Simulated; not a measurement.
```yaml
crystal:
  periodic: [false, false, false]
  atoms:
    - {symbol: Ge, position_ang: [-1.532274, 2.193386, 0.846675]}
    - {symbol: Ge, position_ang: [0.353455, -1.398068, 1.061882]}
    - {symbol: Ge, position_ang: [-0.248960, 0.893479, -1.003182]}
    - {symbol: Ge, position_ang: [0.409939, -2.238546, -1.596329]}
    - {symbol: O, position_ang: [0.087476, -2.890775, -3.067088]}
    - {symbol: O, position_ang: [1.180889, 0.662671, -2.145295]}
    - {symbol: O, position_ang: [1.879939, -0.388175, 0.767850]}
    - {symbol: O, position_ang: [0.237432, 1.692678, 0.557111]}
    - {symbol: O, position_ang: [-0.585900, -0.867780, -0.661238]}
    - {symbol: O, position_ang: [-1.786171, 1.783543, -0.994988]}
    - {symbol: O, position_ang: [-0.646325, -1.100369, 2.358999]}
    - {symbol: O, position_ang: [0.875002, -2.820947, 0.046651]}
    - {symbol: O, position_ang: [-2.243173, 1.081535, 1.985440]}
    - {symbol: O, position_ang: [1.834375, -0.588114, -1.754755]}
    - {symbol: H, position_ang: [-1.696871, 0.230580, 2.117448]}
    - {symbol: H, position_ang: [1.670084, 0.526575, 1.088627]}
    - {symbol: H, position_ang: [-1.867476, 3.664382, 1.118114]}
    - {symbol: H, position_ang: [2.078570, -0.436044, -0.725942]}
basis:
  gaussian: {orbitals: def2-TZVP, initial_orbitals: start.molden}
hamiltonian: {xc: pbe0, dispersion: d4}
scf: {omitted_lower_state_checks: [starts]}
output: {forces: true, orbitals: {seedname: orbitals}}
```

The file start.molden holds the orbitals of an earlier run on this structure, at another level or in another basis.

```sh
$ dft run in.yaml --threads 4 --pin off --events-out ev --progress --plain --max-ram 6963MiB
```

(1) Does this run fit into the memory that it is given?

## Answers

(1) No. It has 526 basis functions, and the program plans for 8 GiB where 7 GiB are given.

Cost: the PBE0-D4/def2-TZVP single point behind this (18 atoms in its input) lasted 23 s of wall time on 4 threads of Intel Xeon at 2.5 GHz. The host was shared, and the program was a development build.
